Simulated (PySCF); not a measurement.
Levels of Sg⁹³⁺ from EOM-EA-GCCSD

Reference: closed-shell Sg⁹⁴⁺, [Ne] 3s2; one electron is added. Calculated with PySCF 2.14, two-component X2C-1e with screened spin-orbit coupling, an even-tempered Gaussian basis (16 s from 16 bohr⁻², ratio 2.6; 15 p from 21 bohr⁻², ratio 2.6; 6 d from 21 bohr⁻², ratio 2.8; 4 f from 280 bohr⁻², ratio 2.8); frozen 1s2; the 48 highest virtual spinors dropped; of the others 54 kept and the rest restored at second order. No Breit or QED terms. Binding energies in eV.

```
level  Koopmans  second order  EOM-CCSD
3p1/2   16849.5       16850.3   16849.1
3p3/2   14609.0       14611.7   14612.0
3d5/2   13824.3       13822.5   13824.3
```

Electric-dipole lines between these computed levels:

| lower | upper | ΔE (eV) | vacuum wavelength (nm) |
| --- | --- | --- | --- |
| 3p3/2 | 3d5/2 | 787.74 | 1.574 |

For comparison, the ionisation energy of Sg⁹³⁺ is 16800 ± 400 eV (theoretical estimate listed by NIST; NIST Atomic Spectra Database, ionization energies).

Only part of the computed levels is shown.
